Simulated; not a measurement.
All-electron atom: Ti in [Ar] 3d2 5s2 (not the ground configuration).

Calculated with a radial shooting solver on a logarithmic mesh with Libxc functionals: Dirac Kohn-Sham, PBE, spin-unpolarised, spherical densities, finite nucleus; open shells fill j = l - 1/2 first; Fermi nuclear charge, rms radius 3.5921 fm.

Energy parts (hartree):
part                       energy
total                  -853.15714
kinetic                 861.48648
electron-nucleus      -2024.05666
Hartree                 351.20159
exchange-correlation    -41.78855

Orbitals (lengths in bohr, moments of r in powers of bohr; r(max) is where P^2 peaks):
orbital  occ.  eigenvalue (hartree)   r(max)      <r>  small-component weight
1s1/2       2             -179.1798  0.04555  0.06959                6.21e-03
2s1/2       2             -19.99957   0.2689   0.3247                1.08e-03
2p1/2       2             -16.73638   0.2181   0.2880                1.06e-03
2p3/2       4             -16.52419   0.2202   0.2907                1.05e-03
3s1/2       2              -2.57641   0.8700    1.007                2.21e-04
3p1/2       2              -1.71909   0.8984    1.079                1.90e-04
3p3/2       4              -1.69494   0.9048    1.087                1.88e-04
3d3/2       2              -0.41842   0.9744    1.453                1.07e-04
3d5/2       0              -0.41656   0.9766    1.456                1.07e-04
5s1/2       2              -0.07779    7.129    7.565                7.32e-06

The highest occupied level is 5s1/2 at -2.117 eV. The configuration is held as typed, so some empty levels lie below it. Summed over all electrons, <r^2> = 144.4 bohr^2, which gives a Langevin (diamagnetic) susceptibility term of -114 x 10^-6 cm^3/mol. The electron density at the nucleus is 8494 e/bohr^3. The density falls to 0.001 e/bohr^3 at r = 3.25 bohr.

The calculation behind this took 0.07 s of wall time on one thread (processor not recorded).
